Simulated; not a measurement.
Computed with an electronic-structure code on PBE0-D4/def2-TZVP structures; ΔE is electronic, products minus reactants. CCSD(T)/CBS is the MP2 limit (def2-TZVPP, def2-QZVPP) plus CCSD(T) − MP2 in def2-TZVPP, frozen cores. This one scheme is used for every species. Functionals use def2-TZVPP. B3LYP here is the variant with VWN-RPA as its local correlation; programs differ in this. Elements past krypton have def2 core potentials. For Sn outer-core shells are correlated without core-valence functions, which leaves a few kJ/mol of doubt a bond. Each species was taken in one conformer, which may not be the lowest.

`[CH3][SnH]([F])[SiH3]` + `CCO` → `CC[O][SnH]([CH3])[F]` + SiH₄  (cleavage of the Sn–Si bond)

`[CH3][SnH]([F])[SiH3]`:

Z-matrix (Å, degrees):
```
C
Sn 1 2.131
H 1 1.091 2 110.4
H 1 1.090 2 108.9 3 119.9
H 1 1.090 2 109.6 3 -120.4
F 2 1.939 1 103.4 3 -176.6
Si 2 2.567 1 116.6 3 69.8
H 2 1.713 1 112.1 3 -65.8
H 7 1.485 2 109.5 1 51.6
H 7 1.488 2 109.2 1 -67.8
H 7 1.485 2 110.0 1 172.3
```

`CCO`:

Z-matrix (Å, degrees):
```
C
C 1 1.513
H 1 1.092 2 110.6
H 1 1.093 2 110.8 3 120.4
H 1 1.095 2 111.1 3 -120.1
O 2 1.413 1 112.9 3 56.8
H 2 1.099 1 110.2 3 -178.8
H 2 1.093 1 110.3 3 -60.9
H 6 0.961 2 108.2 1 58.8
```

`CC[O][SnH]([CH3])[F]`:

```xyz
15

C    -0.049   -2.428   -0.001
C    -0.332   -1.366   -1.041
O     0.341   -0.150   -0.792
Sn   -0.067    1.004    0.729
C     0.691    2.905    0.202
F    -1.994    1.104    0.728
H    -0.435   -2.140    0.981
H     1.026   -2.602    0.090
H    -0.529   -3.371   -0.277
H    -1.414   -1.200   -1.121
H     0.012   -1.711   -2.023
H     0.305    0.276    2.226
H     1.550    2.766   -0.454
H     0.986    3.467    1.086
H    -0.091    3.445   -0.332
```

SiH₄:

Cartesian coordinates in Å:
```
Si 0.000 0.000 0.000
H -1.426 0.340 0.232
H 0.842 1.194 0.265
H 0.183 -0.432 -1.409
H 0.401 -1.101 0.911
```

```csv
level,ΔE (kcal/mol)
ωB97X-V,-2.0
r2SCAN,-0.8
B3LYP,-0.5
MP2/def2-TZVPP,-3.1
```

Task: What does CCSD(T)/CBS give? (Estimate.)

Result: the program gave: -2.4 kcal/mol. The listed levels differ from it by 0.4, 1.6, 1.9, -0.7 kcal/mol.

Largest T1 diagnostic among the species: 0.013.

The D4 term adds −1.2 kcal/mol with B3LYP and −0.7 kcal/mol with PBE0; it sums over pairs of atoms, weighted by their polarisabilities, and B3LYP, whose exchange is more repulsive, gets the larger term.

CCSD(T)/CBS has its own doubt, a few kJ/mol and more with outer-core shells, so smaller differences from it don't rank the levels.

Wall times of runs on species here (5 to 15 atoms): PBE0-D4/def2-TZVPP single point (4 runs), 0.45 to 9 s each on 2 to 4 threads, plus one NVIDIA H100 GPU for one of the runs; wB97X-V/def2-TZVPP single point (4 runs), 1.9 to 11 s each on 2 to 4 threads, plus one NVIDIA H100 GPU for one of the runs; CCSD(T)/def2-QZVPP single point, 12 s on 2 threads; PBE0-D4/def2-TZVP relaxation (4 runs), 2 to 73 s each on 2 to 4 threads, plus one NVIDIA H100 GPU for one of the runs; CCSD(T)/def2-TZVPP single point (4 runs), 1 s to 2.6 min each on 2 to 4 threads, plus one NVIDIA H100 GPU for one of the runs; PBE0-D4/def2-TZVP vibrational analysis (3 runs), 9 s to 2.2 min each on 2 to 4 threads. They ran on AMD EPYC 7B13 or AMD EPYC 7R13 (where recorded). Some hosts and some GPUs were shared, and the program was a development build.
